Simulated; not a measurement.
Species: neutral sulfur. Configuration: [Ne] 3s2 3p4.

All-electron calculation, scalar-relativistic Kohn-Sham, r2SCAN, spin-polarised, spherical densities, finite nucleus; open shells are filled with parallel spins first; meta-GGA in the generalised Kohn-Sham scheme; Fermi nuclear charge, rms radius 3.2611 fm. Program: a radial shooting solver on a logarithmic mesh with Libxc functionals.

Energy parts (hartree):
part                      energy
total                 -399.21809
kinetic                400.75638
electron-nucleus      -951.74380
Hartree                177.42736
exchange-correlation   -25.65803

Orbitals (lengths in bohr, moments of r in powers of bohr; r(max) is where P^2 peaks; r(90%) holds 90 % of the orbital's charge):
orbital,occ.,eigenvalue (hartree),r(90%),r(max),<1/r>
1s up,1,-88.90816,0.173,0.06331,15.66
1s down,1,-88.89444,0.173,0.06331,15.66
2s up,1,-7.95470,0.747,0.3875,3.080
2s down,1,-7.94692,0.747,0.3878,3.077
2p up,3,-5.85304,0.735,0.3260,2.961
2p down,3,-5.83751,0.735,0.3265,2.959
3s up,1,-0.69765,2.58,1.414,0.8052
3s down,1,-0.60627,2.63,1.418,0.7969
3p up,3,-0.29875,3.19,1.600,0.6669
3p down,1,-0.21590,3.39,1.619,0.6452

The highest occupied level is 3p down at -5.875 eV. The electron density at the nucleus is 2951 e/bohr^3 (large components only). Summed over all electrons, <r^2> = 29.00 bohr^2, which gives a Langevin (diamagnetic) susceptibility term of -23 x 10^-6 cm^3/mol. The spin density at the nucleus is 0.1711 e/bohr^3 (1s -0.2632, 2s 0.2744, 3s 0.1600). For comparison, the ionisation energy in NIST's Atomic Spectra Database is 10.360 eV (measured). In exact Kohn-Sham theory the highest level is minus the ionisation energy, but local and semilocal functionals leave it too shallow, through self-interaction and a potential that decays too fast; potentials with the right tail come closer. The density falls to 0.001 e/bohr^3 at r = 4.05 bohr.

Time and hardware: the calculation behind this took 2.9 s of wall time on one thread (processor not recorded).
